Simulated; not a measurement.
`C#[C][Zr]([OH])([Cl])[N](C)C` and `CC[N](CC)[Zr]([OH])([Cl])[N](C)C` differ in one atom or group.

PBE0-D4/def2-TZVP geometries, multiplicity 1. Each molecule was computed in one conformer, which needn't be the lowest.

Elements past krypton have def2 core potentials.

| property | `C#[C][Zr]([OH])([Cl])[N](C)C` |
| --- | --- |
| HOMO–LUMO gap (PBE0/def2-TZVPP) / eV | 5.46 |
| HOMO energy (B3LYP/def2-TZVPP) / eV | -6.67 |
| HOMO–LUMO gap (ωB97M-V/def2-TZVPP) / eV | 9.69 |
| LUMO energy (PBE0/def2-TZVPP) / eV | -1.42 |
| size of the dipole moment (PBE/def2-TZVPP) / D | 2.90 |
| LUMO energy (ωB97M-V/def2-TZVPP) / eV | 0.59 |

(1) What does the change do to each property? (Best estimate.)

## Answers

(1) The program gave:
| property | `CC[N](CC)[Zr]([OH])([Cl])[N](C)C` | shift |
| --- | --- | --- |
| HOMO–LUMO gap (PBE0/def2-TZVPP) / eV | 6.04 | 0.58 |
| HOMO energy (B3LYP/def2-TZVPP) / eV | -6.10 | 0.57 |
| HOMO–LUMO gap (ωB97M-V/def2-TZVPP) / eV | 9.55 | -0.14 |
| LUMO energy (PBE0/def2-TZVPP) / eV | -0.26 | 1.16 |
| size of the dipole moment (PBE/def2-TZVPP) / D | 3.29 | 0.39 |
| LUMO energy (ωB97M-V/def2-TZVPP) / eV | 1.00 | 0.41 |

With PBE0 the HOMO rises by 0.57 eV and the LUMO rises by 1.16 eV, so the gap widens by about 0.59 eV. PBE moves the HOMO by 0.59 eV and ωB97M-V by 0.55 eV. Dipoles are sizes alone; their direction can turn.

B3LYP here is the variant with VWN-RPA as its local correlation; programs differ in this.

Positive LUMOs are unbound, so they and the gaps depend on the basis.

Wall-clock times of runs on species here (16 to 28 atoms): PBE0-D4/def2-TZVPP single point (2 runs), 3.9 to 14 s each on one NVIDIA H100 GPU, with 2 to 11 threads; PBE0-D4/def2-TZVP vibrational analysis, 3.1 min on one NVIDIA H100 GPU, with 2 threads. The processor was AMD EPYC 7R13 (where recorded). Some hosts and some GPUs were shared, and the program was a development build.
